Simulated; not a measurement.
Results of a calculation; reference values are marked as such.
Fr80+, configuration [He] 2s2 2p3 (the NIST ground configuration). Code: a radial shooting solver on a logarithmic mesh with Libxc functionals. Model: scalar-relativistic Kohn-Sham, BLYP, spin-polarised, spherical densities, finite nucleus; open shells are filled with parallel spins first (spin-orbit coupling, left out, can overturn this in heavy ions); Fermi nuclear charge, rms radius 5.6951 fm.

Normalised radial functions P(r) = r R(r), r in bohr:

r	1s up	1s down
0.001013	2.6646	2.6661
0.001217	3.0195	3.0212
0.001475	3.4268	3.4286
0.001773	3.8511	3.8531
0.002148	4.3254	4.3277
0.002582	4.8034	4.8059
0.003104	5.2937	5.2964
0.003761	5.8017	5.8046
0.004521	6.2632	6.2662
0.005434	6.6723	6.6753
0.006584	7.0072	7.0102
0.007914	7.2009	7.2037
0.009513	7.2306	7.2329
0.01153	7.0488	7.0505
0.01385	6.6469	6.6477
0.01679	5.9874	5.9871
0.02018	5.1533	5.1519
0.02426	4.1823	4.1800
0.02939	3.1192	3.1163
0.03533	2.1586	2.1558
0.04246	1.3482	1.3460
0.05145	0.7231	0.7218
0.06185	0.3419	0.3412
0.07434	0.1351	0.1348
0.09007	0.0408	0.0407
0.1083	0.0099	0.0099
0.1312	0.0016	0.0016
0.1577	0.0002	0.0002
0.1895	0.0000	0.0000

1s up: eigenvalue -110773 eV, 0 radial nodes, <r> = 0.0148 bohr, 90 % of the charge inside 0.0272 bohr. 1s down: eigenvalue -110707 eV, 0 radial nodes, <r> = 0.0148 bohr, 90 % of the charge inside 0.0272 bohr.

Cost: the run behind this took 0.07 s (wall time) on one thread (processor not recorded).
